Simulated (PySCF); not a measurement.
# Magnetisability: closo-1,10-CAsB8

Geometry (Å), atoms numbered from 1 in this order:
```xyz
19

B     0.199    0.431   -1.362
B    -0.236    0.720    1.227
B     1.284    0.641    0.145
B     1.114   -0.914   -0.674
B    -0.749   -1.007   -0.977
B     0.801   -0.708    1.177
C    -0.047    1.504   -0.175
B    -1.059   -0.801    0.875
As    0.075   -2.414    0.281
B    -1.320    0.510   -0.279
H     0.356    0.846   -2.452
H    -0.425    1.363    2.195
H     2.302    1.222    0.251
H     2.037   -1.341   -1.280
H    -1.387   -1.514   -1.836
H     1.463   -0.964    2.125
H    -0.080    2.575   -0.300
H    -1.959   -1.135    1.569
H    -2.371    0.987   -0.508
```

Computed, not measured: GIAO BHandHLYP/def2-SVP magnetisability, rotational g tensor and spin-rotation constants, non-relativistic, gas phase (PySCF 2.14.0). Geometry: GFN2-xTB.

The calculation is non-relativistic, which matters for the atoms heavier than Zn.

What are the magnetisability and the molar susceptibility?

Isotropic -2384 × 10⁻³⁰ J/T², or -143.6 × 10⁻⁶ cm³/mol; principal values -2775, -2775, -1603 × 10⁻³⁰ J/T², anisotropy 1173 × 10⁻³⁰ J/T² (root of half the summed squared differences of the principal values). The susceptibility is in cgs units.

Split it along the inertial axes a, b, c into diamagnetic and paramagnetic parts about the centre of mass, with the quadrupole moment.


```
axis  χ (10⁻⁶ cm³/mol)  diamagnetic (10⁻⁶ cm³/mol)  paramagnetic (10⁻⁶ cm³/mol)  summed x² of all electrons (Å²)  quadrupole Θ (D Å)
   a             -96.5                      -634.8                        538.3                            200.1               +8.98
   b            -167.1                     -1166.3                        999.1                             74.8               -4.49
   c            -167.1                     -1166.3                        999.1                             74.8               -4.49
```
Anisotropies 2χaa − χbb − χcc = +141.2 and 2χbb − χaa − χcc = -70.6 × 10⁻⁶ cm³/mol. Θ is traceless in Buckingham's convention.

And the rotational g tensor?


| axis | rotational constant (GHz) | g | nuclear part | electronic part |
| --- | --- | --- | --- | --- |
| a | 2.4983 | -0.0485 | 0.5833 | -0.6318 |
| b | 1.0707 | +0.0187 | 0.5213 | -0.5026 |
| c | 1.0706 | +0.0187 | 0.5213 | -0.5025 |

Prolate top; isotopes 75As, 11B, 12C, 1H; no vibrational averaging.

Cost: the PySCF run behind this (19 atoms in its input) took 58 s (wall time) on one thread of Intel Xeon Platinum 8375C, with a peak memory of 1 GiB. The host was shared, so the time is rough.
